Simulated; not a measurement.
Species: Sg LXV. Configuration: [Kr] 4d6.

Method: Dirac Kohn-Sham, PBEsol, spin-unpolarised, spherical densities, finite nucleus; open shells fill j = l - 1/2 first; Fermi nuclear charge, rms radius 5.97 fm (estimated from 0.836 A^(1/3) + 0.57 fm); computed with a radial shooting solver on a logarithmic mesh with Libxc functionals.

Energy parts (hartree):
| part | energy |
|---|---|
| total | -37351.6522 |
| kinetic | 51486.7494 |
| electron-nucleus | -95051.7734 |
| Hartree | 6672.9203 |
| exchange-correlation | -459.5485 |

Orbitals (lengths in bohr, moments of r in powers of bohr):
[
 {"orbital": "1s1/2", "occ.": "2", "eigenvalue (hartree)": "-6205.548", "<r>": "0.01088"},
 {"orbital": "2s1/2", "occ.": "2", "eigenvalue (hartree)": "-1339.384", "<r>": "0.04469"},
 {"orbital": "2p1/2", "occ.": "2", "eigenvalue (hartree)": "-1305.437", "<r>": "0.03522"},
 {"orbital": "2p3/2", "occ.": "4", "eigenvalue (hartree)": "-1012.436", "<r>": "0.04754"},
 {"orbital": "3s1/2", "occ.": "2", "eigenvalue (hartree)": "-451.6212", "<r>": "0.1166"},
 {"orbital": "3p1/2", "occ.": "2", "eigenvalue (hartree)": "-435.8464", "<r>": "0.1082"},
 {"orbital": "3p3/2", "occ.": "4", "eigenvalue (hartree)": "-364.2166", "<r>": "0.1292"},
 {"orbital": "3d3/2", "occ.": "4", "eigenvalue (hartree)": "-340.1569", "<r>": "0.1104"},
 {"orbital": "3d5/2", "occ.": "6", "eigenvalue (hartree)": "-326.9780", "<r>": "0.1163"},
 {"orbital": "4s1/2", "occ.": "2", "eigenvalue (hartree)": "-208.4693", "<r>": "0.2367"},
 {"orbital": "4p1/2", "occ.": "2", "eigenvalue (hartree)": "-201.1999", "<r>": "0.2312"},
 {"orbital": "4p3/2", "occ.": "4", "eigenvalue (hartree)": "-177.3135", "<r>": "0.2626"},
 {"orbital": "4d3/2", "occ.": "4", "eigenvalue (hartree)": "-166.4353", "<r>": "0.2496"},
 {"orbital": "4d5/2", "occ.": "2", "eigenvalue (hartree)": "-161.9765", "<r>": "0.2576"}
]

The highest occupied level is 4d5/2 at -4407.6 eV. For comparison, the ionisation energy in NIST's Atomic Spectra Database is 4450 eV (theoretical). In exact Kohn-Sham theory the highest level is minus the ionisation energy, but local and semilocal functionals leave it too shallow, through self-interaction and a potential that decays too fast; potentials with the right tail come closer. The electron density at the nucleus is 2.047e+07 e/bohr^3. The density falls to 0.001 e/bohr^3 at r = 0.73 bohr. Summed over all electrons, <r^2> = 1.308 bohr^2, which gives a Langevin (diamagnetic) susceptibility term of -1.04 x 10^-6 cm^3/mol.

Beside tabulated values, note that spin-unpolarised runs miss the spin-polarisation part of the exchange energy of open shells.

Run time: the run behind this took 0.15 s (wall time) on one thread (processor not recorded).
